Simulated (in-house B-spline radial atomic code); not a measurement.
Ionisation energies along the 73-electron series, configuration 1s2 2s2 2p6 3s2 3p6 3d10 4s2 4p6 4d10 4f14 5s2 5p6 5d3/2(4) 5d5/2(1), as differences of self-consistent energies. Dirac energy differences include first-order Breit, QED and recoil terms. NIST's values go from ground level to ground level; the uncertainty of those that are theory runs from under 0.1 % in few-electron ions to several per cent in heavy many-electron ones. Computed with an all-electron radial atomic-structure program (B-spline basis): Dirac-Hartree-Fock, jj configuration that fills j = l - 1/2 first, finite nuclei.

For ions that NIST doesn't list, the configuration is carried over from the isoelectronic series.

A number in brackets counts the electrons of a j subshell.

```
  ion  configuration after  ionisation energy (eV)  IE/(q+1)² (eV)  -ε less Coulomb ΔSCF (eV)  Breit and QED recoil part (eV)  tabulated value (eV)  computed minus tabulated (eV)
Lr30+   [Xe] 4f14 5d3/2(4)                   922.4         0.95982                    0.74508                        -0.38628                   922                            0.4
Rf31+   [Xe] 4f14 5d3/2(4)                   971.5         0.94872                    0.74719                        -0.42049                   972                           -0.5
Db32+   [Xe] 4f14 5d3/2(4)                  1021.7         0.93822                    0.74929                        -0.45634                  1022                           -0.3
Sg33+   [Xe] 4f14 5d3/2(4)                  1073.1         0.92828                    0.75137                        -0.49388                  1073                            0.1
Bh34+   [Xe] 4f14 5d3/2(4)                  1125.6         0.91883                    0.75343                        -0.53312                  1126                           -0.4
Hs35+   [Xe] 4f14 5d3/2(4)                  1179.2         0.90986                    0.75547                        -0.57411                  1180                           -0.8
Mt36+   [Xe] 4f14 5d3/2(4)                  1233.9         0.90133                     0.7575                        -0.61691                  1234                           -0.1
Ds37+   [Xe] 4f14 5d3/2(4)                  1289.8         0.89319                    0.75949                        -0.66152                  1290                           -0.2
Rg38+   [Xe] 4f14 5d3/2(4)                  1346.7         0.88544                    0.76144                        -0.70795                     -                              -
Cn39+   [Xe] 4f14 5d3/2(4)                  1404.8         0.87803                    0.76337                        -0.75627                     -                              -
Fl41+   [Xe] 4f14 5d3/2(4)                  1524.4         0.86417                    0.76711                         -0.8586                     -                              -
Mc42+   [Xe] 4f14 5d3/2(4)                  1585.8         0.85767                    0.76892                        -0.91268                     -                              -
Lv43+   [Xe] 4f14 5d3/2(4)                  1648.4         0.85145                    0.77069                        -0.96876                     -                              -
Ts44+   [Xe] 4f14 5d3/2(4)                  1712.1         0.84548                    0.77241                         -1.0269                     -                              -
Og45+   [Xe] 4f14 5d3/2(4)                  1776.9         0.83974                     0.7741                          -1.087                     -                              -
```

Cost: 30 timed runs behind this needed 0.64 to 2.4 s of wall time each (median 1.1 s), on one thread (processor not recorded).
